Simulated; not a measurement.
Reactions of `O[SiH](F)[SiH](Cl)Cl`.

Computed with an electronic-structure code on PBE0-D4/def2-TZVP structures; ΔE is electronic, products minus reactants. CCSD(T)/CBS is the MP2 limit (def2-TZVPP, def2-QZVPP) plus CCSD(T) − MP2 in def2-TZVPP, frozen cores. This one scheme is used for every species, atoms too. Functionals use def2-TZVPP. Open shells (•) are unrestricted, without spin–orbit coupling. Spin–orbit coupling would lower the free atoms: a little for Cl, F, O, Si. For Ge outer-core shells are correlated without core-valence functions, so the limit isn't a true one: a few kJ/mol of doubt a bond, and 10 to 20 or more in all where bonds break to atoms. Scalar relativity is left out up to krypton. One conformer a species, not always the lowest.

```
                                                                         reaction  CCSD(T)/CBS(def2) (kcal/mol)
     `O[SiH](F)[SiH](Cl)Cl` + `C=C[SiH2]S` → `C=C[SiH2]S[SiH](Cl)Cl` + `O[SiH2]F`                         -20.7
   `O[SiH](F)[SiH](Cl)Cl` + `O[SiH](O)S` → `O[SiH](O)S[SiH](O)F` + dichlorosilane                             ?
             `O[SiH](F)[SiH](Cl)Cl` + silanol → `O[SiH2][SiH](Cl)Cl` + `O[SiH2]F`                          -2.1
`O[SiH](F)[SiH](Cl)Cl` + `C[NH][GeH3]` → `C[N]([GeH3])[SiH](O)F` + dichlorosilane                             ?
                               `O[SiH](F)[SiH](Cl)Cl` → `O[SiH](Cl)Cl` + `F[SiH]`                          45.8
                         `O[SiH](F)[SiH](Cl)Cl` + H₂ → `F[SiH2][SiH](Cl)Cl` + H₂O                          21.6
             `O[SiH](F)[SiH](Cl)Cl` + silanol → `[SiH3]O[SiH](Cl)Cl` + `O[SiH2]F`                         -34.5
           `O[SiH](F)[SiH](Cl)Cl` + `F[SiH3]` → `F[SiH2][SiH](Cl)Cl` + `O[SiH2]F`                             ?
         `O[SiH](F)[SiH](Cl)Cl` + `O[SiH2]O` → `O[SiH2]O[SiH](Cl)Cl` + `O[SiH2]F`                         -34.1
                          `O[SiH](F)[SiH](Cl)Cl` → 2 Cl• + F• + 3 H• + O• + 2 Si•                         768.4
```

(1) Fill in the missing values. (An estimate is asked.)

Largest T1 diagnostic: 0.015, for `F[SiH]`.

## Answers

(1) Computed: `O[SiH](F)[SiH](Cl)Cl` + `O[SiH](O)S` → `O[SiH](O)S[SiH](O)F` + dichlorosilane: -23.2 kcal/mol; `O[SiH](F)[SiH](Cl)Cl` + `C[NH][GeH3]` → `C[N]([GeH3])[SiH](O)F` + dichlorosilane: -24.7 kcal/mol; `O[SiH](F)[SiH](Cl)Cl` + `F[SiH3]` → `F[SiH2][SiH](Cl)Cl` + `O[SiH2]F`: -0.4 kcal/mol.

Wall times of runs on species here (2 to 14 atoms): PBE0-D4/def2-TZVPP single point (20 runs), 0.05 to 12 s each on 2 to 4 threads, plus one NVIDIA H100 GPU for 4 of the runs; MP2/def2-QZVPP single point (15 runs), 3.9 to 35 s each on 2 to 4 threads, plus one NVIDIA H100 GPU for 4 of the runs; CCSD(T)/def2-TZVPP single point (20 runs), 0.1 s to 4.3 min each on 2 to 4 threads, plus one NVIDIA H100 GPU for 5 of the runs; PBE0-D4/def2-TZVP vibrational analysis (14 runs), 0.15 s to 3.6 min each on 2 to 4 threads. They ran on various AMD EPYC, Arm Neoverse and Intel Xeon processors (where recorded). Some hosts and some GPUs were shared with other jobs. The program was a development build.
